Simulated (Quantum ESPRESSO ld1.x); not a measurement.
Problem. The mean radii <r> (bohr) of the occupied orbitals of an atom or ion are listed with their occupations. Calculated with ld1.x of Quantum ESPRESSO 7.5: scalar-relativistic Kohn-Sham, LDA (Slater exchange, VWN5 correlation), spin-polarised, spherical densities, point nucleus.

| orbital | occ. | <r> |
|---|---|---|
| 1s up | 1 | 0.01387 |
| 1s down | 1 | 0.01387 |
| 2s up | 1 | 0.05825 |
| 2s down | 1 | 0.05825 |
| 2p up | 3 | 0.05414 |
| 2p down | 3 | 0.05414 |
| 3s up | 1 | 0.1503 |
| 3s down | 1 | 0.1503 |
| 3p up | 3 | 0.1543 |
| 3p down | 3 | 0.1543 |
| 3d up | 5 | 0.1403 |
| 3d down | 5 | 0.1403 |
| 4s up | 1 | 0.3260 |
| 4s down | 1 | 0.3260 |
| 4p up | 3 | 0.3508 |
| 4p down | 3 | 0.3508 |
| 4d up | 5 | 0.3644 |
| 4d down | 5 | 0.3643 |
| 4f up | 7 | 0.3620 |
| 4f down | 7 | 0.3620 |
| 5s up | 1 | 0.6801 |
| 5s down | 1 | 0.6800 |
| 5p up | 3 | 0.7648 |
| 5p down | 3 | 0.7645 |
| 5d up | 5 | 0.8958 |
| 5d down | 5 | 0.8947 |
| 6s up | 1 | 1.433 |
| 6s down | 1 | 1.432 |
| 6p up | 3 | 1.675 |
| 6p down | 2 | 1.677 |

Name the element and its charge. Open shells, if any, are filled with parallel spins first.

Solution. Z = 91, protactinium, charge +6: Pa6+ in [Hg] 6p5. The 1s radius gives Z: for a bare nucleus <r> = (2 gamma + 1)/(2Z) with gamma = sqrt(1 - (Z/c)^2), 0.01371 bohr for Z = 91, and screening makes it slightly larger (0.01387 here). The occupations add up to 85, and the charge is Z minus that.

Cost: the run behind this took 0.87 s of wall time on one thread (processor not recorded).
